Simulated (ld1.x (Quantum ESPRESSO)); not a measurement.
# francium (Fr): excitation energies, all-electron against PAW

* Element: Fr (Z = 87)
* Generator: ld1.x (Quantum ESPRESSO) 7.5
* Type: PAW
* Functional: BLYP
* Relativity: scalar-relativistic
* Frozen core: [Xe] 4f14 5d10
* Valence charge: 9
* Reference configuration: 6s2 6p6 7s1 7p0
* Partial waves: 6s (bound): rcut 2.25, rcutus 3.00 bohr; 7s (bound): rcut 2.25, rcutus 3.00 bohr; 6p (bound): rcut 3.00, rcutus 3.75 bohr; 7p (bound, empty): rcut 3.00, rcutus 3.75 bohr; 6d channel at 0.25 Ry: rcut 2.35, rcutus 3.20 bohr
* Local potential: all-electron potential smoothed inside 2.45 bohr (lloc = -2)
* Core correction: Bessel-smoothed model core, default radius (core density twice the valence density)
* Augmentation charge: GAUSS, radius 1.95 bohr

Energies are relative to the spin-unpolarised reference configuration 6s2 6p6 7s1 7p0; without spin polarisation the order of configurations can differ from experiment. Not all tests gave a result: test run stopped at test 5 of 5 (negative rho), 1 before it not solved. Left out of the table: 6s2 6p5 7s1 7p0 (solver errors, printed error -306 eV). The frozen-core shift is the all-electron ΔE with the core orbitals held at their reference shape minus the fully relaxed ΔE.

Its overlap operator is not positive definite in a basis up to 400 Ry (lowest eigenvalue p -0.10), so the file is unfit for use: the generalised eigenproblem breaks down once the basis is large enough, and its test numbers describe a broken file.

```tsv
valence configuration	charge	ΔE all-electron (eV)	error AE − PS (meV)	frozen-core shift (meV)
6s2 6p6 7s0 7p0	+1	4.054	+1.4	+0.3
6s2 6p6 7s0.5 7p0	+0.5	1.528	+0.3	+0.1
6s2 6p6 7s0 7p1	0	1.701	+9.8	-0.1
```

A variational frozen-core shift is positive and of second order in the change. This column holds negative values, so the frozen-core run of ld1.x carries numerical noise or an error of first order here, and the column gives no more than the rough size of the effect.

The ghost test of this file was not conclusive.

Time and hardware: the run behind this needed 5.7 s (wall time) on one thread (processor not recorded).
